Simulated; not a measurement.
C$_{2}$H$_{8}$GaNSi (`C=N[SiH](C)[GaH2]`) at its PBE0-D4/def2-TZVP geometry, where that method's forces vanish. Total charge 0; spin multiplicity 1.

```csv
atom,x (Å),y (Å),z (Å)
C1,0.531,2.272,-0.322
N2,0.621,1.418,0.596
Si3,-0.222,-0.121,0.642
C4,1.072,-1.449,0.909
Ga5,-1.639,-0.620,-1.269
H6,-0.100,2.157,-1.218
H7,1.101,3.207,-0.264
H8,-1.095,-0.056,1.852
H9,1.667,-1.215,1.794
H10,0.600,-2.424,1.054
H11,1.748,-1.522,0.054
H12,-2.386,-2.008,-1.350
H13,-1.897,0.363,-2.478
```

For each bond, give half the difference of the two atoms' forces along it (eV/Å; positive pushes the atoms apart) under PBE-D4, r2SCAN-D4, B3LYP-D4, ωB97M-V in def2-TZVPP. (An estimate is asked.)

The program gave:
```
   bond  length (Å)  PBE-D4  r2SCAN-D4  B3LYP-D4  ωB97M-V
  C1–N2       1.256    0.63       0.29      0.15     0.09
  C1–H6       1.102   -0.02      -0.05     -0.07    -0.08
  C1–H7       1.097   -0.03      -0.08     -0.12    -0.11
 N2–Si3       1.756   -0.01      -0.05      0.01     0.09
 Si3–C4       1.873    0.01       0.03      0.08     0.01
Si3–Ga5       2.431   -0.13      -0.02      0.06     0.00
 Si3–H8       1.494    0.08      -0.01     -0.14    -0.16
  C4–H9       1.092    0.10      -0.01     -0.05    -0.04
 C4–H10       1.093    0.10      -0.02     -0.05    -0.04
 C4–H11       1.092    0.10      -0.01     -0.04    -0.03
Ga5–H12       1.578    0.06      -0.07     -0.01    -0.07
Ga5–H13       1.579    0.06      -0.07     -0.02    -0.08
```

B3LYP here is the variant with VWN-RPA as its local correlation; programs differ in this.

Wall-clock times of runs on this molecule (13 atoms): PBE-D4/def2-TZVPP single point, 2.7 s; PBE0-D4/def2-TZVPP single point, 3.6 s; B3LYP-D4/def2-TZVPP single point, 6 s; B97M-V/def2-TZVPP single point, 7.5 s; PBE0-D4/def2-TZVP relaxation, 1.8 min; PBE0-D4/def2-TZVP vibrational analysis, 3.5 min. They ran on 4 threads of Intel Xeon Platinum 8488C. The hosts were shared with other jobs. The program was a development build.
